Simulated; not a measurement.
**Relative stability**

The two ends of one reaction step of CH₅BF₂O, closed shell (PBE0-D4/def2-TZVP).

A:

B1  (-0.685, -0.063, -1.216)
H2  (-0.255, 0.307, -2.280)
F3  (-1.740, 0.608, -0.690)
F4  (-0.737, -1.415, -1.023)
H5  (1.395, 0.014, -0.503)
O6  (0.583, 0.413, -0.169)
C7  (0.402, 0.083, 1.221)
H8  (-0.520, 0.568, 1.526)
H9  (1.243, 0.481, 1.788)
H10  (0.315, -0.996, 1.347)
(Å)

B:

```csv
atom,x (Å),y (Å),z (Å)
B1,-1.1612,0.2026,-0.5049
H2,1.2700,-0.3734,-2.1491
F3,-1.8369,1.0029,-1.3092
F4,-1.2555,-1.1065,-0.7109
H5,1.4154,0.3386,-1.9762
O6,-0.4275,0.7348,0.4792
C7,0.3448,-0.0555,1.3654
H8,0.1257,0.2621,2.3853
H9,1.4035,0.1132,1.1608
H10,0.1220,-1.1188,1.2597
```

Computed with an electronic-structure code (basis: def2-TZVPP); correlated methods freeze the cores. B3LYP uses VWN-RPA correlation.

Task: Which structure is lower at CCSD(T), and by how much? (An estimate is asked for; the value comes from the calculation.)

Result: Computed: B, by 0.697 eV (electronic energy, against the other). By their contacts, A is CH₅BF₂O ([CH3][OH][BH]([F])[F]) and B is a complex of CH₃BF₂O ([CH3][O][B]([F])[F]) + H₂.

All methods give the same order:

```csv
method,E(B) − E(A) (eV)
SPW92,-0.492
PBE-D4,-0.710
BLYP-D4,-0.832
r2SCAN-D4,-0.732
B97M-V,-0.791
PBE0-D4,-0.685
B3LYP-D4,-0.791
r2SCAN0-D4,-0.707
BHLYP-D4,-0.759
CAM-B3LYP-D4,-0.730
wB97X-V,-0.687
wB97M-V,-0.704
B2PLYP,-0.763
PBE-QIDH,-0.673
RPA on PBE,-0.696
HF,-0.910
MP2,-0.714
CCSD,-0.709
CCSD(T),-0.697
```

T1 diagnostic: at most 0.012.

Labels in which every atom is bracketed show which atoms are joined, not bond orders.

For scale, one of the runs: CCSD(T)/def2-TZVPP, 225 basis functions, launched by `dft run in.yaml --threads 4 --pin off --events-out ev --progress --plain --max-ram 9574MiB`. Time: 2.4 min of wall clock on 4 CPU threads of an Intel Xeon; the host was shared. Peak host memory: 4.1 GiB.
